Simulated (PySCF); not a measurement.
Geometry (Å), X unknown:
| atom | x | y | z |
| --- | --- | --- | --- |
| X1 | 0.05 | 0.00 | -0.13 |
| O2 | 0.04 | -0.02 | 2.20 |
| H3 | -0.42 | -0.78 | 2.56 |
| H4 | -0.40 | 0.75 | 2.57 |
| C5 | 0.08 | 0.01 | -2.09 |
| O6 | 0.10 | 0.02 | -3.24 |
| C7 | 2.11 | -0.02 | -0.14 |
| O8 | 3.25 | -0.03 | -0.21 |
| C9 | -1.98 | 0.02 | -0.22 |
| O10 | -3.13 | 0.03 | -0.33 |
| C11 | 0.08 | 2.04 | -0.17 |
| O12 | 0.10 | 3.18 | -0.25 |
| C13 | 0.05 | -2.05 | -0.20 |
| O14 | 0.05 | -3.19 | -0.31 |

Total charge 0, multiplicity 1, PBE0-D3(BJ)/def2-SVP geometry.

GIAO shieldings of the other atoms, PBE0, x2c-TZVPall-2c with free s on X and pcSseg-1 elsewhere, two-component X2C with screened spin–orbit coupling, gas phase (PySCF).

| atoms | spin-free (ppm) | with spin–orbit (ppm) |
| --- | --- | --- |
| O2 | 384.2 | 394.1 |
| O6 | -100.8 | -99.0 |
| O8/O10/O12/O14 | -85.2 | -84.5 |
| C5 | -44.9 | -38.4 |
| C7/C9/C11/C13 | -31.1 | -28.6 |
| H3/H4 | 30.54 | 30.60 |

The difference holds spin–orbit coupling.

What is X, and roughly what is its own shielding with spin–orbit coupling?

## Answers

X is molybdenum (Mo); σ = 1116 ppm at X1. The compound is `[O+]#[C-]->[Mo](<-[OH2])(<-[C-]#[O+])(<-[C-]#[O+])(<-[C-]#[O+])<-[C-]#[O+]`, C5H2MoO6.

Timing: of two timed runs behind this (inputs of 14 atoms), the shorter took 3.3 min of wall time and the longer 11 min, on one thread of Arm Neoverse V1. The hosts were shared, so the times are rough.
